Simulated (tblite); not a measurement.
Species: C6H11OS (charge -1).
Numbering: `[CH3:1][CH2:2][CH2:3][C:4](=[O:5])[C@@H:6]([CH3:7])[S-:8]` (hydrogens: H9, H10, H11 on C1; H12, H13 on C2; H14, H15 on C3; H16 on C6; H17, H18, H19 on C7)

Geometry (GFN2-xTB, Å), atoms numbered from 1 in this order:
```
atom  x, y, z in Å
C1    -3.0722   -0.1823   -0.3359
C2    -1.7320   -0.5659    0.2789
C3    -0.6340    0.4403   -0.0441
C4     0.6580    0.1069    0.7062
O5     0.6338   -0.1268    1.9171
C6     1.9010    0.1887   -0.1051
C7     3.1971    0.3020    0.6676
S8     1.5064   -1.4967   -0.6626
H9    -2.9887   -0.1226   -1.4203
H10   -3.8362   -0.9201   -0.0920
H11   -3.4016    0.7886    0.0349
H12   -1.8216   -0.6375    1.3650
H13   -1.4140   -1.5414   -0.0943
H14   -0.4494    0.4634   -1.1189
H15   -0.9425    1.4432    0.2814
H16    1.8549    0.8899   -0.9462
H17    3.3532    1.3317    0.9991
H18    3.1381   -0.3432    1.5415
H19    4.0401   -0.0088    0.0505
```

Computed values, GFN2-xTB/tblite, gas phase, harmonic and unscaled. The method is semi-empirical: single wavenumbers can be off by several per cent or more. One conformer, not necessarily the lowest.

Harmonic wavenumbers (cm⁻¹): 50.7, 81.8, 100.5, 151.5, 167.1, 213.0, 232.9, 236.4, 274.1, 341.4, 408.1, 507.7, 648.8, 684.9, 782.6, 834.5, 895.2, 936.4, 1015.5, 1037.3, 1045.3, 1080.1, 1091.9, 1092.2, 1134.6, 1171.3, 1222.8, 1263.3, 1288.0, 1322.2, 1352.8, 1386.7, 1404.2, 1463.4, 1489.1, 1493.7, 1494.0, 1512.1, 1514.9, 1636.1, 2865.8, 2885.7, 2950.5, 2974.1, 2983.7, 2987.7, 2994.7, 3000.2, 3002.3, 3014.9, 3033.7.

A = 3079, B = 1001, C = 867.3 MHz; mass 131.053 u (most abundant isotopes); point group C1, symmetry number 1.

**Question.** Zero-point energy?

**Answer.** Half the sum of the wavenumbers: 34376 cm⁻¹ = 98.29 kcal/mol.

**Question.** Give the ideal-gas entropy at 298.15 K and 1 bar in the rigid-rotor, harmonic-oscillator model (classical rotation).

**Answer.** Translation 40.55, rotation 29.18, vibration 29.42: S = 99.2 cal/(mol K).

**Question.** And Cp and H(298.15 K) − H(0)?

**Answer.** Cp = 36.91 cal/(mol K), of which vibrations give 28.96 (their classical limit is 51 R = 101.3); H(298.15 K) − H(0) = 6.97 kcal/mol without the zero-point energy, 4.60 from vibrations.

**Question.** Which modes carry the vibrational entropy at 298.15 K?

**Answer.** 50.7 cm⁻¹: 4.79; 81.8 cm⁻¹: 3.85; 100.5 cm⁻¹: 3.44; 151.5 cm⁻¹: 2.65; 167.1 cm⁻¹: 2.47; 213.0 cm⁻¹: 2.02 cal/(mol K); the other 45 give 10.20 together.

**Question.** What must be added to the electronic energy to get the Gibbs energy at 298.15 K and 1 bar?

**Answer.** ZPE + [H(298.15 K) − H(0)] − T·S = 98.29 + 6.97 − 29.56 = 75.70 kcal/mol.

**Question.** How do the functions run with temperature in this model?

**Answer.** 
| T (K) | S (cal/(mol K)) | Cp (cal/(mol K)) | H − H(0) (kcal/mol) | G − H(0) (kcal/mol) | ln q(vib) |
| --- | --- | --- | --- | --- | --- |
| 50 | 58.4 | 13.2 | 0.50 | -2.42 | 0.45 |
| 100 | 69.7 | 19.8 | 1.33 | -5.64 | 1.66 |
| 373.15 | 108.2 | 43.8 | 9.99 | -30.37 | 8.97 |
| 500 | 122.5 | 54.5 | 16.25 | -45.02 | 12.15 |
| 750 | 147.8 | 70.3 | 31.99 | -78.89 | 18.16 |
| 1000 | 169.6 | 80.8 | 50.97 | -118.64 | 23.77 |

q(vib) and H(0) count from the zero-point level.

**Question.** Blend soft modes into free rotors: weight 1/[1 + (100 cm⁻¹/ν̃)⁴] for the oscillator and the rest for a rotor with moment μB/(μ + B), μ = h/(8π²ν), B = 10⁻⁴⁴ kg m². What vibrational entropy results?

**Answer.** 27.38 cal/(mol K) in place of 29.42, which changes −T·S at 298.15 K by +0.61 kcal/mol.

Hindered rotation and anharmonicity are outside this model. Other conformers, if any are populated, would add a mixing term that is left out. The structure is chiral; the term R ln 2 for an equal mix with its mirror image is left out.

Hardware: Intel Xeon Platinum 8259CL at 2.50 GHz, one thread, on a shared host. Cost: 1.1 s wall. This covers the Hessian and the dipole derivatives.
